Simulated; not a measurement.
Values are calculated unless marked as measured or tabulated.
Ho V, 63 electrons, occupied as [Xe] 4f9. Level of theory: scalar-relativistic Kohn-Sham, SCAN, spin-polarised, spherical densities, finite nucleus; open shells are filled with parallel spins first (spin-orbit coupling, left out, can overturn this in heavy ions); meta-GGA in the generalised Kohn-Sham scheme; Fermi nuclear charge, rms radius 5.2022 fm (a radial shooting solver on a logarithmic mesh with Libxc functionals).

Local quantities along the radius. ELF = 1/(1 + alpha^2) is the electron localisation function; alpha = (tau - tau_W)/tau_unif compares the Pauli kinetic energy density with that of the uniform gas (summed over spins). tau is taken from the large components.

r (bohr)	ELF	alpha
0.001763	0.999	0.02651
0.002352	0.999	0.02953
0.003137	0.999	0.03449
0.004183	0.998	0.04276
0.005535	0.997	0.05664
0.007383	0.993	0.08296
0.009847	0.982	0.1364
0.01313	0.939	0.2557
0.01752	0.777	0.5352
0.02318	0.470	1.061
0.03091	0.328	1.431
0.04123	0.487	1.027
0.05499	0.714	0.6326
0.07276	0.709	0.6409
0.09704	0.430	1.151
0.1294	0.385	1.265
0.1726	0.684	0.6802
0.2302	0.682	0.6828
0.3046	0.264	1.669
0.4063	0.481	1.040
0.5419	0.724	0.6177
0.7228	0.501	0.9978
0.9564	0.339	1.396
1.276	0.582	0.8480
1.701	0.642	0.7460
2.269	0.314	1.479
3.026	0.024	6.354
4.004	0.000	59.85

On this mesh the ELF has minima near r = 0.031, 0.11, 0.30, 0.96 bohr, which separate the shells, and maxima near 0.064 (0.74), 0.20 (0.74), 0.54 (0.72), 1.5 (0.66).

The calculation behind this took 0.36 s on one thread (processor not recorded).
